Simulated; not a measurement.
Consider the ligand exchange at a Ge–C bond: `[GeH3][CH]1[SiH2][SiH2]1` + `[NH2][GeH2][F]` → `[F][GeH2][NH][GeH3]` + `C1[SiH2][SiH2]1`.

Gas-phase electronic energies from the program, PBE0-D4/def2-TZVP geometries. CCSD(T)/CBS is the MP2 limit (def2-TZVPP, def2-QZVPP) plus CCSD(T) − MP2 in def2-TZVPP, frozen cores. For Ge outer-core shells are correlated without core-valence functions, which leaves a few kJ/mol of doubt a bond. Scalar relativity is left out up to krypton. Each species was taken in one conformer, which may not be the lowest.

`[GeH3][CH]1[SiH2][SiH2]1`:

Cartesian coordinates in Å:
```
Ge -0.769 -1.153 1.136
C 0.568 -0.320 0.001
Si 0.714 1.570 0.038
Si 0.020 0.326 -1.694
H -1.072 -2.586 0.660
H -0.290 -1.196 2.600
H -2.064 -0.323 1.064
H 1.505 -0.876 0.025
H 2.090 2.119 0.080
H -0.214 2.275 0.953
H -1.411 0.133 -2.032
H 0.924 0.030 -2.831
```

`[NH2][GeH2][F]`:

```xyz
7

N    -0.163   -1.136    0.134
Ge    0.246    0.629    0.121
F    -0.584    1.471   -1.171
H    -1.121   -1.370    0.349
H     0.149   -1.671   -0.662
H     1.736    0.801   -0.182
H    -0.264    1.276    1.411
```

`[F][GeH2][NH][GeH3]`:

Cartesian coordinates in Å:
```
F -0.096 2.560 0.218
Ge -0.097 1.280 -0.976
N 0.642 -0.218 -0.288
Ge -0.151 -1.331 0.949
H -1.576 1.025 -1.281
H 0.758 1.813 -2.131
H 1.652 -0.231 -0.289
H -1.664 -1.142 0.771
H 0.269 -0.978 2.387
H 0.264 -2.780 0.639
```

`C1[SiH2][SiH2]1`:

Cartesian coordinates in Å:
```
C -0.414 -0.880 -0.176
Si 0.215 0.266 1.199
Si 0.237 0.696 -1.007
H 0.144 -1.798 -0.349
H -1.486 -1.056 -0.221
H 1.429 -0.181 1.920
H -0.815 0.839 2.096
H -0.778 1.567 -1.644
H 1.467 0.547 -1.820
```

```json
{"species": "`[GeH3][CH]1[SiH2][SiH2]1`", "CCSD(T)/CBS(def2) energy (Eh)": "-2697.08744"}
{"species": "`[NH2][GeH2][F]`", "CCSD(T)/CBS(def2) energy (Eh)": "-2233.06137"}
{"species": "`[F][GeH2][NH][GeH3]`", "CCSD(T)/CBS(def2) energy (Eh)": "-4310.37685"}
{"species": "`C1[SiH2][SiH2]1`", "CCSD(T)/CBS(def2) energy (Eh)": "-619.77066"}
```

(1) Work out ΔE.

Largest T1 diagnostic among the species: 0.013.

## Answers

(1) ΔE = (-4310.37685) + (-619.77066) − (-2697.08744) − (-2233.06137) = 0.00130 Eh = +3.4 kJ/mol.

The D4 term adds +4.3 kJ/mol with B3LYP and +2.4 kJ/mol with PBE0; it sums over pairs of atoms, weighted by their polarisabilities, and B3LYP, whose exchange is more repulsive, gets the larger term. In def2-TZVPP, CCSD(T) changes the Hartree–Fock value by +12.4 kJ/mol (the triples alone add +1.8 kJ/mol) and MP2 changes it by +16.0 kJ/mol.

B3LYP here is the variant with VWN-RPA as its local correlation; programs differ in this.

Wall times of runs on species here (7 to 12 atoms): PBE0-D4/def2-TZVPP single point (4 runs), 2.4 to 4.9 s each on 2 to 4 threads; CCSD(T)/def2-QZVPP single point, 8 s on one NVIDIA H100 GPU, with 2 threads; PBE0-D4/def2-TZVP relaxation (4 runs), 17 to 21 s each on 2 to 4 threads, plus one NVIDIA H100 GPU for one of the runs; CCSD(T)/def2-TZVPP single point (4 runs), 4.3 s to 2.3 min each on 2 to 4 threads, plus one NVIDIA H100 GPU for 2 of the runs; MP2/def2-QZVPP single point (3 runs), 6.5 to 29 s each on 2 to 4 threads, plus one NVIDIA H100 GPU for one of the runs; PBE0-D4/def2-TZVP vibrational analysis (3 runs), 46 to 73 s each on 2 threads, plus one NVIDIA H100 GPU for one of the runs. They ran on various AMD EPYC and Intel Xeon processors. The hosts and some GPUs were shared, so the times are rough. The program was a development build.
